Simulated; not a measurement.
All-electron atom: Rh III in [Kr] 4d5 5p2 (not the ground configuration).

Method: Dirac Kohn-Sham, PBE, spin-unpolarised, spherical densities, finite nucleus; open shells fill j = l - 1/2 first; Fermi nuclear charge, rms radius 4.4945 fm; computed with a radial shooting solver on a logarithmic mesh with Libxc functionals.

Energy parts (hartree):
| part | energy |
|---|---|
| total | -4782.91987 |
| kinetic | 4986.56851 |
| electron-nucleus | -11528.79795 |
| Hartree | 1896.86696 |
| exchange-correlation | -137.55739 |

Orbitals (lengths in bohr, moments of r in powers of bohr; <r^-3> diverges for s and p1/2; r(90%) holds 90 % of the orbital's charge):
orbital  occ.  eigenvalue (hartree)  <r^-3>  r(90%)
1s1/2       2             -847.4026       -  0.0585
2s1/2       2             -123.9060       -   0.219
2p1/2       2             -114.8127       -   0.197
2p3/2       4             -109.4987    3020   0.204
3s1/2       2             -23.16631       -   0.576
3p1/2       2             -19.60829       -   0.578
3p3/2       4             -18.69356   528.0   0.593
3d3/2       4             -12.39745   79.69   0.585
3d5/2       6             -12.21697   75.41   0.590
4s1/2       2              -4.22529       -    1.40
4p1/2       2              -3.12759       -    1.52
4p3/2       4              -2.97742   86.88    1.57
4d3/2       4              -1.30118   8.582    2.06
4d5/2       1              -1.28220   8.075    2.08
5s1/2       0              -0.88848       -    3.58
5p1/2       2              -0.64930       -    4.19
5p3/2       0              -0.63102   10.62    4.28
5d3/2       0              -0.33172  0.8609    6.21
5d5/2       0              -0.32981  0.8205    6.24

The highest occupied level is 5p1/2 at -17.668 eV. The configuration is held as typed, so some empty levels lie below it. The electron density at the nucleus is 1.21e+05 e/bohr^3. The density falls to 0.001 e/bohr^3 at r = 4.33 bohr.

Run on one thread of a shared host, so times are rough (Intel(R) Xeon(R) Platinum 8375C CPU @ 2.90GHz): 0.14 s of CPU time, 0.14 s wall, 15 iterations on 2299 mesh points.
